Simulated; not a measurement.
# Molecular dynamics of H16SO10

Input file:

```yaml
accuracy: low
crystal:
  lattice:
    - [7.418071, 0.0, 0.0]
    - [0.0, 7.418071, 0.0]
    - [0.0, 0.0, 7.418071]
  atoms:
    - { symbol: O, position: [0.28978132, 0.03205862, 0.51843949] }
    - { symbol: H, position: [0.17760097, 0.09528964, 0.47119321] }
    - { symbol: H, position: [0.30622515, -0.07847269, 0.4438644] }
    - { symbol: O, position: [0.6605488, 0.96588423, 0.83359769] }
    - { symbol: H, position: [0.74588142, 1.05613931, 0.78627177] }
    - { symbol: H, position: [0.636747, 0.88542955, 0.73217506] }
    - { symbol: O, position: [0.03533767, 0.62166621, 0.34862162] }
    - { symbol: H, position: [-0.08932865, 0.66401406, 0.37465336] }
    - { symbol: H, position: [0.03252995, 0.48960372, 0.36072932] }
    - { symbol: O, position: [0.83295747, 0.27606462, 0.70124512] }
    - { symbol: H, position: [0.88115321, 0.36496454, 0.78468328] }
    - { symbol: H, position: [0.71055627, 0.31934803, 0.66474291] }
    - { symbol: O, position: [0.69066724, 0.75178917, 0.44836391] }
    - { symbol: H, position: [0.58023102, 0.71321041, 0.38348007] }
    - { symbol: H, position: [0.69223647, 0.88099197, 0.41829462] }
    - { symbol: O, position: [0.47678227, 0.22974072, 1.01535342] }
    - { symbol: H, position: [0.42815579, 0.31666543, 0.93047738] }
    - { symbol: H, position: [0.5254653, 0.1298273, 0.94057615] }
    - { symbol: O, position: [0.02142834, 0.23683565, 0.40286533] }
    - { symbol: H, position: [-0.05328611, 0.25164008, 0.51591854] }
    - { symbol: H, position: [-0.06269763, 0.18559261, 0.31556249] }
    - { symbol: O, position: [0.36087343, 0.74653187, 0.26571013] }
    - { symbol: H, position: [0.36167731, 0.81023845, 0.14788644] }
    - { symbol: H, position: [0.23319214, 0.6975469, 0.27353808] }
    - { symbol: S, position: [0.48273444, 0.23295852, 0.40111928] }
    - { symbol: O, position: [0.50316049, 0.34584145, 0.56322402] }
    - { symbol: O, position: [0.63789333, 0.11443809, 0.36986973] }
basis:
  ecutwfc: 420.0
kpoints:
  mp_grid: { grid: [1, 1, 1] }
hamiltonian:
  xc: pbesol
scf:
  occupations: { method: fermi_dirac, width: 0.02 }
  lower_state_search: "off"
md:
  timestep: 0.5
  n_steps: 300
  ensemble: nvt_langevin
  temperature: 700.0
  initial_velocities: maxwell_boltzmann
  seed: 931217
  friction: 0.02
  masses: [{ species: H, mass: 2.014 }]
```

Launched with:

```bash
$ dft run input.yaml --threads 1 --pin off --max-ram 3072MiB --backend cpu --events-out ev --progress --plain --runs-dir out
```

It starts from a partly relaxed structure (largest force component 0.85 eV/Å).

Output, in part (step lines):

```
md step     0: t =     0.00 fs  T =   674.1 K  F+E_penalty+E_count = -6745.57204560 eV  E_kin = 2.352532 eV  (10 SCF iters)
md step     1: t =     0.50 fs  T =   652.8 K  F+E_penalty+E_count = -6745.54265430 eV  E_kin = 2.278352 eV  (9 SCF iters)
md step     2: t =     1.00 fs  T =   612.8 K  F+E_penalty+E_count = -6745.42848716 eV  E_kin = 2.138644 eV  (9 SCF iters)
md step     3: t =     1.50 fs  T =   539.8 K  F+E_penalty+E_count = -6745.25049240 eV  E_kin = 1.883845 eV  (8 SCF iters)
md step     4: t =     2.00 fs  T =   466.1 K  F+E_penalty+E_count = -6745.04667150 eV  E_kin = 1.626617 eV  (8 SCF iters)
md step     5: t =     2.50 fs  T =   395.6 K  F+E_penalty+E_count = -6744.84843550 eV  E_kin = 1.380769 eV  (6 SCF iters)
md step     6: t =     3.00 fs  T =   352.4 K  F+E_penalty+E_count = -6744.67541427 eV  E_kin = 1.230052 eV  (6 SCF iters)
md step     7: t =     3.50 fs  T =   341.3 K  F+E_penalty+E_count = -6744.55630048 eV  E_kin = 1.191131 eV  (6 SCF iters)
[... lines left out ...]
md step   300: t =   150.00 fs  T =   590.2 K  F+E_penalty+E_count = -6743.67106146 eV  E_kin = 2.059916 eV  (8 SCF iters)
```

The steps, from the saved trajectory:

| time (fs) | T (K) | potential energy less start (eV) |
| --- | --- | --- |
| 0.0 | 674 | 0.000 |
| 5.0 | 363 | 0.999 |
| 10.0 | 349 | 1.142 |
| 15.0 | 507 | 1.104 |
| 20.0 | 503 | 1.415 |
| 25.0 | 619 | 1.373 |
| 30.0 | 551 | 1.475 |
| 35.0 | 555 | 1.549 |
| 40.0 | 617 | 1.348 |
| 45.0 | 528 | 1.609 |
| 50.0 | 498 | 1.595 |
| 55.0 | 591 | 1.371 |
| 60.0 | 550 | 1.648 |
| 65.0 | 625 | 1.085 |
| 70.0 | 619 | 1.141 |
| 75.0 | 450 | 1.638 |
| 80.0 | 390 | 1.984 |
| 85.0 | 482 | 1.657 |
| 90.0 | 594 | 1.612 |
| 95.0 | 702 | 1.419 |
| 100.0 | 566 | 1.926 |
| 105.0 | 656 | 1.607 |
| 110.0 | 741 | 1.654 |
| 115.0 | 575 | 2.084 |
| 120.0 | 543 | 2.434 |
| 125.0 | 580 | 2.442 |
| 130.0 | 668 | 1.911 |
| 135.0 | 595 | 1.795 |
| 140.0 | 603 | 2.099 |
| 145.0 | 593 | 2.214 |
| 150.0 | 590 | 1.901 |

The run went to its last step. The mean temperature of the second half is 17 % below the set value. A run of 0.15 ps of so small a system gives no equilibrium averages. Limits of this set-up: coarse k mesh, low accuracy level.

Mean squared displacements from the first frame to the last, about the centre of mass: O 0.24 Å², H 0.73 Å², S 0.02 Å².

Last frame:

```xyz
27
Lattice="7.4181 0.0000 0.0000 0.0000 7.4181 0.0000 0.0000 0.0000 7.4181" Properties=species:S:1:pos:R:3
O 2.363 0.364 3.404
H 1.492 0.839 3.272
H 2.526 -0.189 2.525
O 5.344 6.926 6.407
H 5.150 7.116 5.432
H 5.440 5.916 6.274
O 0.715 4.757 3.028
H -0.234 4.740 2.798
H 0.746 4.681 4.040
O 6.254 2.600 5.390
H 5.825 1.934 5.945
H 5.608 3.157 4.853
O 5.566 5.833 3.397
H 4.622 5.670 3.299
H 5.541 6.859 3.467
O 3.195 1.901 7.021
H 3.250 2.158 6.012
H 3.137 0.906 6.883
O 0.462 1.845 3.029
H -0.107 2.145 3.835
H -0.154 1.731 2.263
O 2.543 5.963 1.469
H 2.894 5.400 0.778
H 2.003 5.407 2.104
S 3.595 1.810 3.058
O 3.547 2.514 4.374
O 4.805 0.992 3.148
```

Run time: 11 min on 1 thread of Arm Neoverse V1, with other jobs on the host, peak memory 0.41 GiB.
